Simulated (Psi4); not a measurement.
C₂H₄N, charge -1, singlet, geometry from GFN2-xTB (a gas-phase anion, which may not be bound at this level), atoms displaced at random by about 0.02 Å a coordinate. Base run: Psi4 with PBE0/3-21G.

Input for Psi4:
```
memory 2 GB

molecule mol {
-1 1
C    -0.129729   -0.399964    0.826686
N    -0.056334    0.842512    0.033757
C    -0.068672   -0.429714   -0.652604
H     0.906446    1.281257    0.028825
H    -0.955036   -0.596621   -1.295926
H     0.924444   -0.724908    1.246608
H     0.793833   -0.676579   -1.230340
}

set {
  basis 3-21g
  reference rks
}

optimize('pbe0')
print_variables()
```

Variants of this job, named by their change:

```tsv
change	ΔE vs base (kcal/mol)	optimiser steps	core-seconds (rough)
base	0.000	8	50
hess_update = none	0.001	16	80
step_type = nr	0.000	8	50
g_convergence = gau_tight	0.000	11	60
opt_coordinates = cartesian	0.000	12	60
hess_update = bofill	0.000	9	50
intrafrag_hess = simple	0.000	11	70
```

A gas-phase anion may not be bound at this level; its values then depend on the basis.
